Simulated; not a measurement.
Pa, 91 electrons, occupied as [Rn] 5f2 6d1 7s2.

Calculated with a radial shooting solver on a logarithmic mesh with Libxc functionals: Dirac Kohn-Sham, XLYP, spin-unpolarised, spherical densities, point nucleus; open shells are shared between the two j in proportion to 2j + 1.

Energy parts (eV):
part                       energy
total                  -742996.36
kinetic                 906553.08
electron-nucleus      -1914385.82
Hartree                 277673.17
exchange-correlation    -12836.79

Orbitals (lengths in bohr, moments of r in powers of bohr):
orbital      occ.  eigenvalue (eV)       <r^4>
1s1/2           2        -112809.5   2.070e-07
2s1/2           2        -20979.44  0.00002827
2p1/2           2        -20217.77  0.00001624
2p3/2           4        -16588.92  0.00003016
3s1/2           2        -5274.426    0.001007
3p1/2           2        -4929.472   0.0008567
3p3/2           4        -4095.786    0.001345
3d3/2           4        -3549.365   0.0008545
3d5/2           6        -3379.351   0.0009729
4s1/2           2        -1333.087     0.02060
4p1/2           2        -1178.439     0.02107
4p3/2           4        -962.3270     0.03184
4d3/2           4        -715.9621     0.03372
4d5/2           6        -676.1296     0.03783
4f5/2           6        -352.6571     0.04150
4f7/2           8        -342.3906     0.04391
5s1/2           2        -293.0845      0.3809
5p1/2           2        -233.7154      0.4625
5p3/2           4        -183.3836      0.7064
5d3/2           4         -96.7953       1.238
5d5/2           6         -89.3833       1.407
6s1/2           2         -45.2632       9.375
6p1/2           2         -28.3177       15.65
6p3/2           4         -20.1467       27.17
7s1/2           2          -4.0382       601.0
6d3/2         0.4          -2.5049       318.6
5f5/2    0.857143          -2.4344       30.62
6d5/2         0.6          -2.0475       434.7
5f7/2     1.14286          -1.7400       41.15

The highest occupied level is 5f7/2 at -1.740 eV. Summed over all electrons, <r^2> = 108.0 bohr^2, which gives a Langevin (diamagnetic) susceptibility term of -85.6 x 10^-6 cm^3/mol.

Cost: the run behind this took 0.31 s of wall time on one thread (processor not recorded).
